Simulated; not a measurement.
Reaction (ligand exchange at the Hf–N bond): `[CH3][Hf]([NH2])([NH2])[NH2]` + `O[SiH3]` → `[CH3][Hf]([NH2])([NH2])[O][SiH3]` + NH₃

Computed with an electronic-structure code on PBE0-D4/def2-TZVP structures; ΔE is electronic, products minus reactants. CCSD(T)/CBS adds triple-zeta CCSD(T) − MP2 to the extrapolated MP2 energy (def2 sets, frozen cores). This one scheme is used for every species. DFT in def2-TZVPP. B3LYP here is the variant with VWN-RPA as its local correlation; programs differ in this. HSE06 is defined as in plane-wave codes. def2 core potentials past Kr. For Hf outer-core shells are correlated without core-valence functions, which leaves a few kJ/mol of doubt a bond. Each species was taken in one conformer, which may not be the lowest.

```json
{"level": "LDA (SPW92)", "ΔE (kJ/mol)": "-94.4", "difference from CCSD(T)/CBS": "8.1"}
{"level": "revPBE-D4", "ΔE (kJ/mol)": "-98.8", "difference from CCSD(T)/CBS": "3.7"}
{"level": "BLYP-D4", "ΔE (kJ/mol)": "-103.3", "difference from CCSD(T)/CBS": "-0.8"}
{"level": "B97M-V", "ΔE (kJ/mol)": "-107.4", "difference from CCSD(T)/CBS": "-4.9"}
{"level": "PBE0-D4", "ΔE (kJ/mol)": "-100.6", "difference from CCSD(T)/CBS": "1.9"}
{"level": "B3LYP-D4", "ΔE (kJ/mol)": "-104.7", "difference from CCSD(T)/CBS": "-2.2"}
{"level": "r2SCANh-D4", "ΔE (kJ/mol)": "-103.1", "difference from CCSD(T)/CBS": "-0.6"}
{"level": "r2SCAN0-D4", "ΔE (kJ/mol)": "-103.2", "difference from CCSD(T)/CBS": "-0.7"}
{"level": "HSE06-D4", "ΔE (kJ/mol)": "-100.4", "difference from CCSD(T)/CBS": "2.1"}
{"level": "BHLYP-D4", "ΔE (kJ/mol)": "-108.7", "difference from CCSD(T)/CBS": "-6.2"}
{"level": "CAM-B3LYP-D4", "ΔE (kJ/mol)": "-105.5", "difference from CCSD(T)/CBS": "-3.0"}
{"level": "ωB97X-V", "ΔE (kJ/mol)": "-103.2", "difference from CCSD(T)/CBS": "-0.7"}
{"level": "ωB97M-V", "ΔE (kJ/mol)": "-101.6", "difference from CCSD(T)/CBS": "0.9"}
{"level": "B2PLYP", "ΔE (kJ/mol)": "-104.5", "difference from CCSD(T)/CBS": "-2.0"}
{"level": "PBE-QIDH", "ΔE (kJ/mol)": "-103.2", "difference from CCSD(T)/CBS": "-0.7"}
{"level": "PBE", "ΔE (kJ/mol)": "-96.6", "difference from CCSD(T)/CBS": "5.9"}
{"level": "BLYP", "ΔE (kJ/mol)": "-100.5", "difference from CCSD(T)/CBS": "2.0"}
{"level": "r2SCAN", "ΔE (kJ/mol)": "-102.0", "difference from CCSD(T)/CBS": "0.5"}
{"level": "PBE0", "ΔE (kJ/mol)": "-98.7", "difference from CCSD(T)/CBS": "3.8"}
{"level": "B3LYP", "ΔE (kJ/mol)": "-102.0", "difference from CCSD(T)/CBS": "0.5"}
{"level": "r2SCANh", "ΔE (kJ/mol)": "-102.1", "difference from CCSD(T)/CBS": "0.4"}
{"level": "r2SCAN0", "ΔE (kJ/mol)": "-102.2", "difference from CCSD(T)/CBS": "0.3"}
{"level": "HSE06", "ΔE (kJ/mol)": "-98.5", "difference from CCSD(T)/CBS": "4.0"}
{"level": "BHLYP", "ΔE (kJ/mol)": "-105.0", "difference from CCSD(T)/CBS": "-2.5"}
{"level": "CAM-B3LYP", "ΔE (kJ/mol)": "-103.4", "difference from CCSD(T)/CBS": "-0.9"}
{"level": "LC-ωPBE", "ΔE (kJ/mol)": "-101.7", "difference from CCSD(T)/CBS": "0.8"}
{"level": "RPA@PBE/def2-TZVPP", "ΔE (kJ/mol)": "-104.8", "difference from CCSD(T)/CBS": "-2.3"}
{"level": "HF/def2-SVP", "ΔE (kJ/mol)": "-115.1", "difference from CCSD(T)/CBS": "-12.6"}
{"level": "MP2/def2-SVP", "ΔE (kJ/mol)": "-114.3", "difference from CCSD(T)/CBS": "-11.8"}
{"level": "CCSD/def2-SVP", "ΔE (kJ/mol)": "-115.2", "difference from CCSD(T)/CBS": "-12.7"}
{"level": "CCSD(T)/def2-SVP", "ΔE (kJ/mol)": "-114.9", "difference from CCSD(T)/CBS": "-12.4"}
{"level": "HF/def2-TZVPP", "ΔE (kJ/mol)": "-109.3", "difference from CCSD(T)/CBS": "-6.8"}
{"level": "MP2/def2-TZVPP", "ΔE (kJ/mol)": "-105.4", "difference from CCSD(T)/CBS": "-2.9"}
{"level": "SCS-MP2/def2-TZVPP", "ΔE (kJ/mol)": "-106.4", "difference from CCSD(T)/CBS": "-3.9"}
{"level": "CCSD/def2-TZVPP", "ΔE (kJ/mol)": "-105.8", "difference from CCSD(T)/CBS": "-3.3"}
{"level": "HF/def2-QZVPP", "ΔE (kJ/mol)": "-109.8", "difference from CCSD(T)/CBS": "-7.3"}
{"level": "SCS-MP2/def2-QZVPP", "ΔE (kJ/mol)": "-104.8", "difference from CCSD(T)/CBS": "-2.3"}
{"level": "HF/CBS(def2)", "ΔE (kJ/mol)": "-109.9", "difference from CCSD(T)/CBS": "-7.4"}
{"level": "MP2/CBS(def2)", "ΔE (kJ/mol)": "-102.3", "difference from CCSD(T)/CBS": "0.2"}
{"level": "CCSD/CBS(def2)", "ΔE (kJ/mol)": "-102.7", "difference from CCSD(T)/CBS": "-0.2"}
{"level": "CCSD(T)/CBS", "ΔE (kJ/mol)": "-102.5", "difference from CCSD(T)/CBS": "0"}
```

What do rigid-rotor, harmonic-oscillator terms from PBE0-D4/def2-TZVP frequencies (298.15 K, 1 bar) make of the CCSD(T)/CBS value? (An estimate is asked.)

The calculation gave: ΔZPE = +2.2 kJ/mol, ΔH = -97.5 kJ/mol, ΔS = 11 J/(mol·K), ΔG = -100.9 kJ/mol. Modes under 50 cm⁻¹ make the entropy rough.

Largest T1 diagnostic among the species: 0.014.

At CCSD(T), def2-SVP lies −12.4 kJ/mol from the extrapolated value and def2-TZVPP −3.1 kJ/mol. In def2-TZVPP, CCSD(T) changes the Hartree–Fock value by +3.7 kJ/mol (the triples alone add +0.2 kJ/mol) and MP2 changes it by +3.9 kJ/mol.

CCSD(T)/CBS has its own doubt, a few kJ/mol and more with outer-core shells, so smaller differences from it don't rank the levels.

Wall-clock times of runs on species here (4 to 16 atoms): revPBE-D4/def2-TZVPP single point (4 runs), 0.56 to 2.6 s each on 2 to 4 threads, plus one NVIDIA H100 GPU for one of the runs; PBE-D4/def2-TZVPP single point (4 runs), 1.1 to 3.4 s each on 2 to 4 threads, plus one NVIDIA H100 GPU for one of the runs; LC-wPBE/def2-TZVPP single point (3 runs), 0.75 to 3.4 s each on 2 to 4 threads, plus one NVIDIA H100 GPU for one of the runs; wB97X-V/def2-TZVPP single point (4 runs), 1.9 to 11 s each on 2 to 4 threads, plus one NVIDIA H100 GPU for one of the runs; B97M-V/def2-TZVPP single point (4 runs), 1.2 to 13 s each on 2 to 4 threads, plus one NVIDIA H100 GPU for one of the runs; PBE0-D4/def2-TZVP vibrational analysis (4 runs), 7.5 s to 3.4 min each on 2 to 4 threads, plus one NVIDIA H100 GPU for one of the runs. They ran on AMD EPYC 7R13 or Arm Neoverse V2 (where recorded). Some hosts and some GPUs were shared with other jobs. The program was a development build.
